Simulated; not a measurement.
# Relative stability

The two ends of one reaction step of C₂H₈BNO, closed shell (PBE0-D4/def2-TZVP).

A:

B1  (-0.384, 0.711, 0.343)
N2  (0.940, 0.278, 0.114)
C3  (1.350, -0.968, -0.482)
O4  (-0.634, 1.936, 0.924)
H5  (0.153, 2.437, 1.145)
C6  (-1.635, -0.164, -0.046)
H7  (1.710, 0.872, 0.380)
H8  (1.954, -1.572, 0.204)
H9  (1.932, -0.814, -1.397)
H10  (0.470, -1.553, -0.746)
H11  (-1.665, -0.377, -1.120)
H12  (-1.629, -1.132, 0.463)
H13  (-2.562, 0.346, 0.218)
(Å)

B:

```xyz
13
angstrom
B -0.7440 0.7589 0.5894
N 0.9055 0.5224 0.1120
C 1.3699 -0.8680 0.0454
O -0.8103 1.4047 1.6587
H 1.3574 1.0318 0.8675
C -1.7124 0.0846 -0.4585
H 1.1096 1.0086 -0.7568
H 2.4460 -0.9341 -0.1248
H 0.8472 -1.3808 -0.7608
H 1.1251 -1.3603 0.9864
H -1.5119 0.3998 -1.4889
H -1.6356 -1.0083 -0.4453
H -2.7463 0.3407 -0.2243
```

Program: an electronic-structure code. Basis: def2-TZVPP. Cores are frozen in the correlated methods. B3LYP uses VWN-RPA correlation.

Problem. Which structure is lower at CCSD(T), and by how much? (Judge from chemistry; the value comes from the calculation.)

Solution. By the calculation: A, by 1.194 eV (electronic energy, against the other). By their contacts, A is C₂H₈BNO ([CH3][NH][B]([CH3])[OH]) and B is C₂H₈BNO ([CH3][NH2][B]([CH3])[O]).

All methods give the same order:

```
      method  E(B) − E(A) (eV)
       SPW92             1.264
      PBE-D4             1.124
     BLYP-D4             1.069
   r2SCAN-D4             1.206
      B97M-V             1.241
     PBE0-D4             1.256
    B3LYP-D4             1.191
  r2SCAN0-D4             1.301
    BHLYP-D4             1.331
CAM-B3LYP-D4             1.255
     wB97X-V             1.242
     wB97M-V             1.228
      B2PLYP             1.180
    PBE-QIDH             1.284
  RPA on PBE             1.139
          HF             1.437
         MP2             1.169
        CCSD             1.250
     CCSD(T)             1.194
```

No T1 diagnostic of these runs exceeds 0.014.

Labels in which every atom is bracketed show which atoms are joined, not bond orders.

For scale, one of the runs: CCSD(T)/def2-TZVPP, 267 basis functions, launched by `dft run in.yaml --threads 8 --pin off --events-out ev --progress --plain --max-ram 19148MiB`. Hardware: 8 CPU threads of an Arm Neoverse V1, shared host. Wall time 100 s; peak host memory 7.2 GiB.
